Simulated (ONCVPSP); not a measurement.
Potentials for Cm compared

Generated with ld1.x 7.5 (TM, RRKJ, ultrasoft, PAW), atompaw 4.2 or ONCVPSP 4.0.1. The cutoff is in Ry: for ld1.x and atompaw files where the sum of valence levels is converged to 10 mRy in a Bessel basis, for ONCV files where the hardest occupied wave has 1 mHa per electron of residual kinetic energy. The error is the largest all-electron minus pseudo excitation energy over each file’s own four to seven test configurations (ionisations up to +4, promotions, holes and added fractions of an electron), all of which were solved. The labels leave out finer settings (local radius, basis sizes, second energies), which also bear on the numbers. Spin-polarised tests are not counted. The rows are a selection from randomly drawn settings: files with unsolved tests, undetermined cutoffs or missed reference levels are left out.

A true bound ghost makes a file unfit for plane-wave use even where its test errors are small: the radial tests pick states by their node count and pass the ghost by.

| potential | cutoff (Ry) | largest error (meV) | bound ghosts |
| --- | --- | --- | --- |
| ONCV, PBE, scalar-relativistic, rc 2.15/2.40/3.55/1.10 (spdf), local f, core correction yes, reference 5f7 6s2 6p6 6d1 7s1.5 7p0.5, qcut 4.2/4.8/4.3/8.7, projectors 2/2/1/0 | 428 | -16 | d |
| ONCV, PBE, scalar-relativistic, rc 1.58/2.08/2.38/1.30 (spdf), local smoothed, core correction yes, reference 5f7 6s2 6p6 6d1 7s0.5, qcut 4.8/5.1/4.9/11.6, projectors 2/2/3/2 | 113 | +9.9 | s, p |
| ONCV, PBE, scalar-relativistic, rc 2.60/2.45/4.00/1.15 (spdf), local smoothed, core correction yes, reference 5f7 6s2 6p6 6d1 7s1.5, qcut 3.6/5.8/3.7/8.4, projectors 2/2/2/2 | 609 | -17 | s, p, d, f |
| ONCV, PBE, scalar-relativistic, rc 2.15/2.30/3.40/1.25 (spdf), local smoothed, core correction yes, reference 5f7 6s2 6p6 6d1 7s1.75, qcut 5.3/6.5/4.6/16.1, projectors 2/2/1/2 | 157 | -41 | s, p, d |
| ONCV, PBEsol, scalar-relativistic, rc 2.20/2.85/3.05/1.30 (spdf), local f, core correction yes, reference 5f7 6s2 6p6 6d1 7s1.5, qcut 6.7/5.3/4.1/13.2, projectors 2/3/2/0 | 130 | -9.9 | s, p |

Task: Fill in the row for Cm: ONCV, LDA (Perdew-Zunger), scalar-relativistic, rc 2.30/2.25/4.00/1.30 (spdf), local smoothed, core correction yes, reference 5f7 6s2 6p6 6d1 7s1.5, qcut 3.9/6.1/3.7/15.3, projectors 2/2/2/1.

Result: cutoff 146 Ry, largest error -19 meV, bound ghosts: s.

Timing: 6 timed runs behind this took 6.2 to 8 s of wall time each (median 6.6 s), on one thread (processor not recorded).
